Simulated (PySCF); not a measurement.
Isomers of C7H16N2Si, mass 156.108 u with the commonest isotopes. Level of theory: PBE0-D3(BJ)/def2-SVP geometry optimisation, gas phase (PySCF). One conformer each, none proved a minimum here; rigid rotors.

**Question.** Order these by out-of-plane moment Σ m c² = (Ia + Ib − Ic)/2, largest first.
A. `[CH3:1][C@H:2]1[CH2:3][CH2:4][N:5]([SiH3:6])[N:7]1[CH:8]1[CH2:9][CH2:10]1` with N5–N7–C8–C9 156°, C1–C2–C3–C4 93°, C2–C3–C4–N5 7°, C3–C4–N5–Si6 -138°, C4–N5–N7–C8 88°
B. `[CH3:1][CH:2]([CH3:3])[C:4]1=[N:5][N:6]([CH3:7])[CH2:8][C@H:9]1[SiH3:10]` with C1–C2–C4–N5 0°, C4–N5–N6–C7 154°, N5–N6–C8–C9 -30°, N6–C8–C9–Si10 -90°, C2–C4–C9–C8 166°
C. `[CH3:1][CH:2]([CH3:3])[C:4]1=[N:5][N:6]([SiH3:7])[CH2:8][C@@H:9]1[CH3:10]` with C1–C2–C4–N5 -52°, C4–N5–N6–Si7 -172°, N5–N6–C8–C9 20°, N6–C8–C9–C10 100°, C2–C4–C9–C8 -171°
D. `[CH2:1]1[CH2:2][CH2:3][CH:4]([SiH:5]2[NH:6][CH2:7][CH2:8][NH:9]2)[CH2:10]1` with C3–C4–Si5–N6 172°, C10–C1–C2–C3 -1°, C1–C2–C3–C4 -24°, C2–C3–C4–Si5 163°, C4–Si5–N6–C7 -134°

**Answer.** A (110.14 u·Å²), B (79.14 u·Å²), C (70.05 u·Å²), D (38.10 u·Å²).

**Question.** Order these by radius of gyration √(Σ m r²/M), largest first.
A. `[CH2:1]1[CH2:2][CH2:3][CH:4]([SiH:5]2[NH:6][CH2:7][CH2:8][NH:9]2)[CH2:10]1` with C3–C4–Si5–N6 172°, C10–C1–C2–C3 -1°, C1–C2–C3–C4 -24°, C2–C3–C4–Si5 163°, C4–Si5–N6–C7 -134°
B. `[CH3:1][CH:2]([CH3:3])[C:4]1=[N:5][N:6]([CH3:7])[CH2:8][C@H:9]1[SiH3:10]` with C1–C2–C4–N5 0°, C4–N5–N6–C7 154°, N5–N6–C8–C9 -30°, N6–C8–C9–Si10 -90°, C2–C4–C9–C8 166°
C. `[CH3:1][CH:2]([CH3:3])[C:4]1=[N:5][N:6]([SiH3:7])[CH2:8][C@@H:9]1[CH3:10]` with C1–C2–C4–N5 -52°, C4–N5–N6–Si7 -172°, N5–N6–C8–C9 20°, N6–C8–C9–C10 100°, C2–C4–C9–C8 -171°
D. `[CH3:1][C@H:2]1[CH2:3][CH2:4][N:5]([SiH3:6])[N:7]1[CH:8]1[CH2:9][CH2:10]1` with N5–N7–C8–C9 156°, C1–C2–C3–C4 93°, C2–C3–C4–N5 7°, C3–C4–N5–Si6 -138°, C4–N5–N7–C8 88°

**Answer.** A (2.497 Å), C (2.415 Å), B (2.331 Å), D (2.194 Å).

**Question.** Order these by rotational constant B, largest first.
A. `[CH3:1][CH:2]([CH3:3])[C:4]1=[N:5][N:6]([SiH3:7])[CH2:8][C@@H:9]1[CH3:10]` with C1–C2–C4–N5 -52°, C4–N5–N6–Si7 -172°, N5–N6–C8–C9 20°, N6–C8–C9–C10 100°, C2–C4–C9–C8 -171°
B. `[CH3:1][CH:2]([CH3:3])[C:4]1=[N:5][N:6]([CH3:7])[CH2:8][C@H:9]1[SiH3:10]` with C1–C2–C4–N5 0°, C4–N5–N6–C7 154°, N5–N6–C8–C9 -30°, N6–C8–C9–Si10 -90°, C2–C4–C9–C8 166°
C. `[CH2:1]1[CH2:2][CH2:3][CH:4]([SiH:5]2[NH:6][CH2:7][CH2:8][NH:9]2)[CH2:10]1` with C3–C4–Si5–N6 172°, C10–C1–C2–C3 -1°, C1–C2–C3–C4 -24°, C2–C3–C4–Si5 163°, C4–Si5–N6–C7 -134°
D. `[CH3:1][C@H:2]1[CH2:3][CH2:4][N:5]([SiH3:6])[N:7]1[CH:8]1[CH2:9][CH2:10]1` with N5–N7–C8–C9 156°, C1–C2–C3–C4 93°, C2–C3–C4–N5 7°, C3–C4–N5–Si6 -138°, C4–N5–N7–C8 88°

**Answer.** D (1060 MHz), B (960.1 MHz), A (757.4 MHz), C (604.8 MHz).

```json
{"SMILES": "CC(C)C1=NN(C)C[C@H]1[SiH3]", "point group": "C1", "Ia (u·Å²)": "400.66", "Ib (u·Å²)": "526.38", "Ic (u·Å²)": "768.76", "κ": "0.00", "μa (D)": "0.36", "μb (D)": "0.57", "μc (D)": "1.52"}
{"SMILES": "C1CCC([SiH]2NCCN2)C1", "point group": "C1", "Ia (u·Å²)": "176.09", "Ib (u·Å²)": "835.61", "Ic (u·Å²)": "935.50", "κ": "-0.94", "μa (D)": "0.14", "μb (D)": "0.02", "μc (D)": "0.66"}
{"SMILES": "C[C@H]1CCN([SiH3])N1C1CC1", "point group": "C1", "Ia (u·Å²)": "384.70", "Ib (u·Å²)": "476.97", "Ic (u·Å²)": "641.39", "κ": "0.03", "μa (D)": "0.14", "μb (D)": "1.68", "μc (D)": "0.82"}
{"SMILES": "CC(C)C1=NN([SiH3])C[C@@H]1C", "point group": "C1", "Ia (u·Å²)": "313.35", "Ib (u·Å²)": "667.26", "Ic (u·Å²)": "840.52", "κ": "-0.69", "μa (D)": "0.72", "μb (D)": "1.98", "μc (D)": "0.75"}
```

Cost: 4 timed runs behind this (PBE0-D3(BJ)/def2-SVP geometry optimisation; inputs of 26 atoms) needed 6.7 to 10 min of wall time each, on one thread of various Arm Neoverse and Intel Xeon processors. The hosts were shared with other jobs, which can slow a run.
